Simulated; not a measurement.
Species: Rb. Configuration: [Kr] 5s1.

All-electron calculation, Dirac Kohn-Sham, PBEsol, spin-unpolarised, spherical densities, point nucleus. Program: a radial shooting solver on a logarithmic mesh with Libxc functionals.

Energy parts (hartree):
| part | energy |
|---|---|
| total | -2979.59921 |
| kinetic | 3064.21654 |
| electron-nucleus | -7196.41421 |
| Hartree | 1251.51556 |
| exchange-correlation | -98.91711 |

Orbitals (lengths in bohr, moments of r in powers of bohr; <r^-3> diverges for s and p1/2):
orbital  occ.  eigenvalue (hartree)      <r>  <r^-3>       <r^4>
1s1/2       2             -551.8753  0.04031       -  0.00001236
2s1/2       2             -73.71293   0.1777       -    0.002403
2p1/2       2             -66.87126   0.1523       -    0.001635
2p3/2       4             -64.63999   0.1564    1564    0.001784
3s1/2       2             -10.92972   0.5108       -      0.1418
3p1/2       2              -8.47961   0.5119       -      0.1575
3p3/2       4              -8.14414   0.5224   237.6      0.1705
3d3/2       4              -3.85354   0.5233   31.73      0.2351
3d5/2       6              -3.79658   0.5271   30.57      0.2417
4s1/2       2              -1.17206    1.455       -       9.235
4p1/2       2              -0.60911    1.700       -       19.34
4p3/2       4              -0.57660    1.739   23.04       21.28
5s1/2       1              -0.08167    5.249       -        1649
5p1/2       0              -0.02784    7.446       -        7092
5p3/2       0              -0.02674    7.571  0.7923        7569

The highest occupied level is 5s1/2 at -2.222 eV. Summed over all electrons, <r^2> = 63.40 bohr^2, which gives a Langevin (diamagnetic) susceptibility term of -50.2 x 10^-6 cm^3/mol.

The run behind this needed 0.13 s of wall time on one thread (processor not recorded).
